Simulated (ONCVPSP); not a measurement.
## What one change does to a pseudopotential (americium, ONCV)

```json
{"Element": "Am (Z = 95)", "Generator": "ONCVPSP 4.0.1", "Type": "optimised norm-conserving Vanderbilt (ONCV)", "Functional": "PBE", "Relativity": "scalar-relativistic", "Frozen core": "[Xe] 4f14 5d10 6s2", "Valence charge": "15", "Reference configuration": "5f7 6p6 7s1 (charge +1)", "Partial waves": "7s: rc 3.10 bohr, ncon 3, nbas 6, qcut 1.7 1/bohr, 2 projectors, debl 2.6 Ha; 6p: rc 1.60 bohr, ncon 4, nbas 8, qcut 6 1/bohr, 2 projectors, debl 0.4 Ha; d scattering state at 0.17 Ha: rc 3.40 bohr, ncon 4, nbas 8, qcut 2.8 1/bohr, 2 projectors, debl 2.9 Ha; 5f: rc 1.60 bohr, ncon 3, nbas 8, qcut 10 1/bohr, local", "Local potential": "the f channel", "Core correction": "Teter function, fcfact 2, rcfact 1.35"}
```

In the p channel the program set the typed energies aside and used -1.073, 0.250 Ha. In the d channel the program set the typed energies aside and used -0.247, 2.653 Ha.

Change: s: qcut 1.8; p: qcut 6.4; d: qcut 3; f: qcut 10.6.

Cutoffs: the cutoffs (Ha) at which the residual kinetic energy of the hardest occupied pseudo-wave falls to 1 and 0.1 mHa per electron; they do not see the model core or the augmentation charge, which bear on the density cutoff. Errors are all-electron minus pseudo energies relative to the spin-unpolarised reference configuration.

Problem. How do hardness, ghosts and transferability respond?

Solution. The potential gets neither clearly harder nor softer (41 Ha and 45 Ha → 43 Ha and 48 Ha); the bound ghosts move from s to d, s; the lowest positive-energy flag moves from s at 2.4 eV to p at 13.4 eV; the errors of the 3 common tests hardly move; the range in which the p phases agree widens (upper end 1.5 → at the end of the scan).

| quantity | base | changed |
| --- | --- | --- |
| cutoff, loose | 41 Ha | 43 Ha |
| cutoff, tight | 45 Ha | 48 Ha |
| loose cutoff by channel | s 3.7 Ha, p 16 Ha, f 41 Ha | s 3.1 Ha, p 16 Ha, f 43 Ha |
| bound ghosts | s | s, d |
| GHOST(+) flags under 300 eV | s at 2.4 eV, d at 3.0 eV, p at 42.6 eV | p at 13.4 eV |
| tests with a reliable result | 3 of 4 | 3 of 4 |
| error for 5f7 6p6 7s2, meV [ΔE -6.39 eV] | +6.7 | +7.6 |
| error for 5f7 6p6 7s0, meV [ΔE 11.88 eV] | -8.7 | -8.7 |
| error for 5f6 6p6 7s2, meV [ΔE 1.53 eV] | -112 | -121 |
| s: phases at 3.16 bohr within 0.05 rad from the reference energy up to (Ha; the scan ends near 5) | 0.0 | -0.1 |
| p: phases at 1.62 bohr within 0.05 rad from the reference energy up to (Ha; the scan ends near 5) | 1.5 | to the end of the scan |
| d: phases at 3.45 bohr within 0.05 rad from the reference energy up to (Ha; the scan ends near 5) | 0.1 | 0.6 |
| f: phases at 1.62 bohr within 0.05 rad from the reference energy up to (Ha; the scan ends near 5) | 1.4 | 1.6 |
| rms error of d²Exc/dni dnj with the model core, mHa | 3.44 | 3.46 |

 A true bound ghost makes a file unfit for plane-wave use even where its test errors are small: the radial tests pick states by their node count and pass the ghost by.

The phases are scanned on a grid, which can step over a narrow ghost, so a range of agreement may be shorter than given.

Cost: of two timed runs behind this, the shorter took 4.3 s of wall time and the longer 4.4 s, on one thread (processor not recorded).
